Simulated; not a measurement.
PBE against CCSD(T) for SnF. Each level is taken at its own relaxed geometries (where no basis is named, def2-TZVP with def2 ECPs; correlated levels with the program's default frozen cores; DFT functionals carry a dispersion term only where D3 is named).

The structure compared is the lowest at CCSD(T) among those that both levels reach and that pass the checks made (modes over 15 cm⁻¹, clear bonding, no singlet with degenerate open orbitals and, where defined, T1 under 0.022 for singlets or 0.03 for open shells and <S²> within 0.1 of the pure value). Its geometry at CCSD(T):

```xyz
2

Sn    -0.4674    -0.4865    -0.6989
F      0.4674     0.4865     0.6989
```
Charge 0, spin multiplicity 2.

```csv
quantity,PBE,r2SCAN,B3LYP (VWN5),PBE0,CCSD(T),PBE − CCSD(T)
mean F–Sn bond of the doublet (Å),1.974,1.949,1.964,1.947,1.943,+0.031
highest mode of the doublet (cm⁻¹),550,580,564,581,593,-43
```

Open shells are unrestricted. CCSD(T) started from a stationary point reached with PBE0/def2-TZVP with def2 ECPs. Multiplicity 4 is left out (unconverged or unlike at the two levels, or too high above the lowest end found). The multiplicity alone is fixed; the levels may sit in different spatial states. 

CCSD(T) is a level with limits of its own, so these are differences from it and not errors. Differences are taken before rounding.
Like structures have the same bonds, angles within 12° and torsions within 30°; open shells and d-metal species must also agree within 0.045 Å and 12 % in the top mode, and such a diatomic may not be both longer by over 0.015 Å and stiffer by over 3 % at one level, to screen out the grossest mismatches of electronic state.
Spin–orbit coupling is left out, which matters for heavy atoms.
CCSD(T): Frozen orbitals beyond the core potentials: 5.
Bonds are judged by distance (1.2 times the sum of covalent radii, 1.32 for bridging hydrogen, 1.5 where pieces are held stiffly; atoms across a flat four-ring of two O, N, S or halogen bridges, and doubly bridged s-block atoms, are not joined).
